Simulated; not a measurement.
Fr3+, 84 electrons, occupied as [Xe] 4f14 5d10 6p6 (not the ground configuration). Calculated with a radial shooting solver on a logarithmic mesh with Libxc functionals: scalar-relativistic Kohn-Sham, XLYP, spin-polarised, spherical densities, finite nucleus; Fermi nuclear charge, rms radius 5.6951 fm.

Unscreened Slater integrals over Kohn-Sham orbitals (hartree). They are taken over the spin-up orbitals. Empty in this configuration: 6s.

\begin{tabular}{lr}
integral & value \\ \hline
F0(6p,6p) & 0.43951 \\
F2(6p,6p) & 0.24169 \\
F0(6p,5d) & 0.53372 \\
F2(6p,5d) & 0.18095 \\
G1(6p,5d) & 0.059486 \\
G3(6p,5d) & 0.055065 \\
F0(6p,5p) & 0.54725 \\
F2(6p,5p) & 0.15081 \\
G0(6p,5p) & 0.026374 \\
G2(6p,5p) & 0.036306 \\
F0(6p,5s) & 0.55463 \\
G1(6p,5s) & 0.042287 \\
F0(6p,6s) & 0.47707 \\
G1(6p,6s) & 0.30131 \\
F0(5d,5d) & 0.87775 \\
F2(5d,5d) & 0.46522 \\
F4(5d,5d) & 0.31507 \\
F0(5d,5p) & 0.95466 \\
F2(5d,5p) & 0.49528 \\
G1(5d,5p) & 0.61305 \\
G3(5d,5p) & 0.38522 \\
F0(5d,5s) & 0.99466 \\
G2(5d,5s) & 0.42355 \\
F0(5d,6s) & 0.62447 \\
G2(5d,6s) & 0.11733 \\
F0(5p,5p) & 1.0615 \\
F2(5p,5p) & 0.57378 \\
F0(5p,5s) & 1.1217 \\
G1(5p,5s) & 0.74746 \\
F0(5p,6s) & 0.64559 \\
G1(5p,6s) & 0.055595 \\
F0(5s,5s) & 1.1976 \\
F0(5s,6s) & 0.65650 \\
G0(5s,6s) & 0.033057 \\
F0(6s,6s) & 0.53188 \\
\end{tabular}

Cost: the run behind this took 0.4 s on one thread of Arm Neoverse N1. The host was shared with other jobs.
